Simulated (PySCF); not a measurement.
# FmH: frontier orbitals

PW91 at R = 2.077 Å; basis Fm cc-pVDZ-X2C, H cc-pVDZ-DK; spin-free X2C with a Gaussian nucleus; PySCF 2.14. State: quartet, about 12.1 electrons in the 5f shell (Mulliken), real f orbitals that mix terms. Only the outer orbitals are listed, counted within each symmetry.

| spin | orbital | occ. | ε (eV) | on Fm (%) | main shells (%) |
| --- | --- | --- | --- | --- | --- |
| α | 18σ | 1 | -3.45 | 83 | 50 Fm s, 18 Fm d, 17 H s |
| α | 11π | 0 | -1.19 | 100 | 86 Fm p, 14 Fm d |
| α | 11π | 0 | -1.19 | 100 | 86 Fm p, 14 Fm d |
| α | 19σ | 0 | -0.96 | 99 | 55 Fm p, 43 Fm d |
| β | 10π | 1 | -4.06 | 100 | 100 Fm f |
| β | 10π | 1 | -4.06 | 100 | 100 Fm f |
| β | 5δ | 1 | -3.87 | 100 | 100 Fm f |
| β | 5δ | 1 | -3.87 | 100 | 100 Fm f |
| β | 2φ | 0 | -3.72 | 100 | 100 Fm f |
| β | 17σ | 0 | -3.37 | 100 | 84 Fm f, 16 Fm s |
| β | 18σ | 0 | -2.52 | 83 | 41 Fm s, 16 H s, 16 Fm p |

Task: Which are the highest filled and the lowest empty level, where do they sit, and how wide is the gap?

Result: Highest filled α 18σ at -3.45 eV (in %: 50 Fm s, 18 Fm d, 17 H s); lowest empty β 2φ at -3.72 eV (in %: 100 Fm f); the gap at PW91 is -0.27 eV.

```json
{
  "bond order (Mayer)": "0.92",
  "⟨S²⟩": "3.751",
  "charge on Fm (Mulliken, basis-dependent)": "0.15",
  "charge on Fm (Löwdin, basis-dependent)": "0.15",
  "dipole moment (positive dipole means Fm(−)H(+))": "-2.76 D"
}
```

Spin–orbit coupling is left out, which matters for elements this heavy, above all for dissociation energies. Counting both spins, an empty level lies below a filled one in this solution, because spin and occupation are held. With d or f electrons several states lie close, and the lowest PBE0 determinant need not be the measured ground state.
